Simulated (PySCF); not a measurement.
A PySCF script (with the pyscf-properties extension) for the NMR shieldings of SMILES CCN[CH2][GeH3], C$_{3}$H$_{11}$GeN, on a GFN2-xTB geometry:

```python
import basis_set_exchange as bse
import numpy as np
from pyscf import gto, dft
from pyscf.prop import nmr

atoms = """
C    -2.491190    0.393095   -0.469780
C    -1.246590   -0.465596   -0.639224
N    -0.097838    0.183871   -0.034799
C     1.122559   -0.588029   -0.137280
Ge    2.576246    0.456327    0.689907
H    -2.746203    0.493269    0.583324
H    -2.311514    1.384331   -0.877010
H    -3.333726   -0.055721   -0.989282
H    -1.422859   -1.470923   -0.213668
H    -1.027283   -0.592508   -1.704317
H    -0.299820    0.361453    0.947000
H     1.036886   -1.593724    0.309868
H     1.341901   -0.736641   -1.198683
H     2.313657    0.643870    2.151760
H     2.671110    1.812314    0.081375
H     3.907067   -0.216443    0.566545
"""
names = dict.fromkeys(["C", "N", "Ge", "H"], "pcSseg-1")
basis = {el: gto.basis.parse(bse.get_basis(n, elements=[el], fmt="nwchem")) for el, n in names.items()}
mol = gto.M(atom=atoms, basis=basis, charge=0, verbose=0)
mf = dft.RKS(mol, xc="PBE0")
mf.grids.level = 2
mf.grids.alignment = dft.numint.BLKSIZE   # the property module wants whole blocks of grid points
mf.conv_tol = 1e-9
mf.kernel()

calc = nmr.RKS(mf)   # GIAO
C = mf.mo_coeff
Co = C[:, mf.mo_occ > 0]
resp = mf.gen_response(singlet=True, hermi=2)
def vind(x):   # induced exchange potential for any number of trial vectors
    d = np.einsum("pi,xij,qj->xpq", C, 2 * x.reshape(-1, C.shape[1], Co.shape[1]), Co, optimize=True)
    return np.einsum("xpq,pi,qj->xij", resp(d - d.transpose(0, 2, 1)), C, Co, optimize=True).ravel()
mo1, _ = nmr.rhf.solve_mo1(calc, with_cphf=vind)
sigma = calc.kernel(mo1)
for i, s in enumerate(sigma):   # ppm
    w = np.linalg.eigvalsh((s + s.T) / 2)
    print("%2d %-2s iso %8.1f  s11 %8.1f  s22 %8.1f  s33 %8.1f" % (i, mol.atom_pure_symbol(i), w.mean(), *w))
```

**Question.** Give the expected output.

**Answer.** 
```
 0 C  iso    168.8  s11    154.3  s22    164.8  s33    187.3
 1 C  iso    132.9  s11    108.4  s22    122.3  s33    168.0
 2 N  iso    207.2  s11    161.9  s22    221.6  s33    238.1
 3 C  iso    148.5  s11    120.4  s22    136.1  s33    189.1
 4 Ge iso   1570.0  s11   1490.0  s22   1527.4  s33   1692.7
 5 H  iso     30.8  s11     26.8  s22     29.2  s33     36.3
 6 H  iso     30.3  s11     26.3  s22     28.7  s33     35.8
 7 H  iso     30.5  s11     26.2  s22     27.6  s33     37.7
 8 H  iso     28.9  s11     25.0  s22     27.9  s33     33.8
 9 H  iso     29.2  s11     24.8  s22     28.9  s33     33.8
10 H  iso     32.0  s11     22.3  s22     35.8  s33     38.0
11 H  iso     28.9  s11     24.0  s22     28.0  s33     34.7
12 H  iso     29.2  s11     24.6  s22     29.0  s33     33.9
13 H  iso     28.4  s11     21.9  s22     23.7  s33     39.5
14 H  iso     28.2  s11     21.7  s22     23.3  s33     39.6
15 H  iso     28.1  s11     21.5  s22     22.4  s33     40.4
```

These numbers come from an equivalent density-fitted implementation of the same equations, which agrees with the script to about 0.01 ppm for H and up to a few tenths of a ppm for heavy atoms, so last digits may differ.

Relativistic effects, spin–orbit coupling among them, are left out; they matter for Ge and for the light atoms bonded to it.

Size and cost of the density-fitted run: 164 basis functions, 39 s wall time on 1 thread of an Arm Neoverse N1, shared host; peak memory 0.82 GiB.
